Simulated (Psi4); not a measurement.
CN, charge +1, singlet, at a GFN2-xTB geometry (a state made from the parent by changing its charge); PBE/def2-SVP (Psi4).

Psi4 was given this input:
```
memory 2 GB

molecule mol {
1 1
C    -0.000000   -0.000000   -0.593373
N     0.000000    0.000000    0.508605
}

set {
  basis def2-svp
  reference rks
}

energy('pbe')
print_variables()
```

**Question.** Write the output that Psi4 gives for this input, abridged.

**Answer.** 
```
   => Loading Basis Set <=

    Name: DEF2-SVP
    Role: ORBITAL
    Keyword: BASIS

         ---------------------------------------------------------
                                   SCF
               by Justin Turney, Rob Parrish, Andy Simmonett
                          and Daniel G. A. Smith
                              RKS Reference
         ---------------------------------------------------------

  ==> Geometry <==

    Molecular point group: c2v
    Full point group: C_inf_v

    Geometry (in Angstrom), charge = 1, multiplicity = 1:

       Center              X                  Y                   Z               Mass
    ------------   -----------------  -----------------  -----------------  -----------------
         C            0.000000000000     0.000000000000    -0.593432894996    12.000000000000
         N            0.000000000000     0.000000000000     0.508545105004    14.003074004430

  Running in c2v symmetry.

  Rotational constants: A = ************  B =      2.14818  C =      2.14818 [cm^-1]
  Rotational constants: A = ************  B =  64400.82230  C =  64400.82230 [MHz]
  Nuclear repulsion =   20.168681088134250

  Charge       = 1
  Multiplicity = 1
  Electrons    = 12
  Nalpha       = 6
  Nbeta        = 6

  ==> Algorithm <==

  SCF Algorithm Type is DF.
  DIIS enabled.
  MOM disabled.
  Fractional occupation disabled.
  Guess Type is SAD.
  Energy threshold   = 1.00e-06
  Density threshold  = 1.00e-06
  Integral threshold = 1.00e-12

  ==> Primary Basis <==

  Basis Set: DEF2-SVP
    Blend: DEF2-SVP
    Number of shells: 12
    Number of basis functions: 28
    Number of Cartesian functions: 30
    Spherical Harmonics?: true
    Max angular momentum: 2

  ==> DFT Potential <==

   => LibXC <=

    Version 7.1.2
    S. Lehtola, C. Steigemann, M. J. T. Oliveira, and M. A. L. Marques,  SoftwareX 7, 1–5 (2018) (10.1016/j.softx.2017.11.002)

   => Composite Functional: PBE <=

    PBE GGA Exchange-Correlation Functional

    J.P. Perdew et. al., Phys. Rev. Lett., 77(18), 3865-3868, 1996

    Deriv               =              1
    GGA                 =           TRUE
    Meta                =          FALSE

    Exchange Hybrid     =          FALSE
    MP2 Hybrid          =          FALSE

   => Exchange Functionals <=

    1.0000     XC_GGA_X_PBE

   => Correlation Functionals <=

    1.0000     XC_GGA_C_PBE

   => LibXC Density Thresholds  <==

    XC_GGA_C_PBE:  1.00E-12
    XC_GGA_X_PBE:  1.00E-15

   => Molecular Quadrature <=

    Radial Scheme          =       TREUTLER
    Pruning Scheme         =           NONE
    Nuclear Scheme         =       TREUTLER

    Blocking Scheme        =         OCTREE
    BS radius alpha        =              1
    Pruning alpha          =              1
    Radial Points          =             75
    Spherical Points       =            302
    Total Points           =          42714
    Total Blocks           =            383
    Max Points             =            255
    Max Functions          =             28
    Weights Tolerance      =       1.00E-15

   => Loading Basis Set <=

    Name: (DEF2-SVP AUX)
    Role: JKFIT
    Keyword: DF_BASIS_SCF

  ==> Integral Setup <==

  SCF_SUBTYPE=INCORE selected. In-core MEM_DF algorithm will be used.
  Using in-core AOs.

  ==> MemDFJK: Density-Fitted J/K Matrices <==

    J tasked:                   Yes
    K tasked:                    No
    wK tasked:                   No
    Algorithm:                 Core
    Schwarz Cutoff:           1E-12
    Mask sparsity (%):       0.0000
    Fitting Condition:        1E-10

   => Auxiliary Basis Set <=

  Basis Set: (DEF2-SVP AUX)
    Blend: DEF2-UNIVERSAL-JKFIT
    Number of shells: 50
    Number of basis functions: 152
    Number of Cartesian functions: 182
    Spherical Harmonics?: true
    Max angular momentum: 4

  Minimum eigenvalue in the overlap matrix is 7.3148080587E-03.
  Reciprocal condition number of the overlap matrix is 2.1483589026E-03.
    Using symmetric orthogonalization.

  ==> Pre-Iterations <==

  SCF Guess: Superposition of Atomic Densities via on-the-fly atomic UHF (no occupation information).

   -------------------------
    Irrep   Nso     Nmo
   -------------------------
     A1        14      14
     A2         2       2
     B1         6       6
     B2         6       6
   -------------------------
    Total      28      28
   -------------------------

  ==> Iterations <==

                           Total Energy        Delta E     RMS |[F,P]|

   @DF-RKS iter SAD:   -92.19247661779306   -9.21925e+01   0.00000e+00
   @DF-RKS iter   1:   -91.67874011732377    5.13737e-01   4.47238e-02 DIIS/ADIIS
   @DF-RKS iter   2:   -88.18839893178522    3.49034e+00   1.38724e-01 ADIIS
   @DF-RKS iter   3:   -91.12111458444576   -2.93272e+00   7.50436e-02 DIIS/ADIIS
   @DF-RKS iter   4:   -91.97078653623450   -8.49672e-01   7.87281e-03 DIIS/ADIIS
   @DF-RKS iter   5:   -91.96250631254108    8.28022e-03   1.08406e-02 DIIS/ADIIS
   @DF-RKS iter   6:   -91.97787943945067   -1.53731e-02   5.38933e-04 DIIS/ADIIS
   @DF-RKS iter   7:   -91.97771694773972    1.62492e-04   1.26013e-03 DIIS/ADIIS
   @DF-RKS iter   8:   -91.97790187161343   -1.84924e-04   4.50110e-04 DIIS/ADIIS
   @DF-RKS iter   9:   -91.97792846646124   -2.65948e-05   2.11346e-05 DIIS
   @DF-RKS iter  10:   -91.97792851977670   -5.33155e-08   2.58927e-06 DIIS
   @DF-RKS iter  11:   -91.97792852070556   -9.28864e-10   1.25683e-07 DIIS
  Energy and wave function converged.

  ==> Post-Iterations <==

   Electrons on quadrature grid:
      Ntotal   =   12.0000004319 ; deviation = 4.319e-07

    Orbital Energies [Eh]
    ---------------------

    Doubly Occupied:

[...]
    Virtual:

[...]
      14A1     2.779148

    Final Occupation by Irrep:
             A1    A2    B1    B2
    DOCC [     4,    0,    1,    1 ]
    NA   [     4,    0,    1,    1 ]
    NB   [     4,    0,    1,    1 ]

  @DF-RKS Final Energy:   -91.97792852070556

   => Energetics <=

    Nuclear Repulsion Energy =             20.1686810881342495
    One-Electron Energy =                -158.7903699018689565
    Two-Electron Energy =                  58.3457977766718443
    DFT Exchange-Correlation Energy =     -11.7020374836427070
    Empirical Dispersion Energy =           0.0000000000000000
    VV10 Nonlocal Energy =                  0.0000000000000000
    Total Energy =                        -91.9779285207055608

Computation Completed

Properties will be evaluated at   0.000000,   0.000000,   0.000000 [a0]

Properties computed using the SCF density matrix

 Multipole Moments:

 ------------------------------------------------------------------------------------
     Multipole            Electronic (a.u.)      Nuclear  (a.u.)        Total (a.u.)
 ------------------------------------------------------------------------------------

 L = 1.  Multiply by 2.5417464519 to convert [e a0] to [Debye]
 Dipole X            :          0.0000000            0.0000000            0.0000000
 Dipole Y            :          0.0000000            0.0000000            0.0000000
 Dipole Z            :         -0.7363211           -0.0014771           -0.7377981
 Magnitude           :                                                    0.7377981

 ------------------------------------------------------------------------------------

  Variable Map:
  ----------------------------------------------------------------------------
[...]
  Array Variable Map:
  ----------------------------------------------------------------------------
[...]
[...]
```
